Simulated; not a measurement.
All-electron atom: Fr5+ in [Kr] 4d10 4f14 5s2 5p5 5d10 6s2 6p3 (not the ground configuration). Calculated with a radial shooting solver on a logarithmic mesh with Libxc functionals: non-relativistic Kohn-Sham, PBE, spin-polarised, spherical densities, point nucleus; open shells are filled with parallel spins first (spin-orbit coupling, left out, can overturn this in heavy ions); relativity is left out, which matters for an element this heavy.

X-ray form factor f0, the Fourier transform of the density (f0(0) = 82):

| sin(theta)/lambda (1/angstrom) | f0 (electrons) |
|---|---|
| 0.05 | 81.217 |
| 0.1 | 79.023 |
| 0.15 | 75.817 |
| 0.2 | 72.076 |
| 0.25 | 68.207 |
| 0.3 | 64.460 |
| 0.4 | 57.679 |
| 0.5 | 51.803 |
| 0.6 | 46.683 |
| 0.8 | 38.476 |
| 1 | 32.277 |
| 1.25 | 26.086 |
| 1.5 | 21.251 |
| 2 | 15.498 |

Timing: the calculation behind this took 0.23 s (wall time) on one thread (processor not recorded).
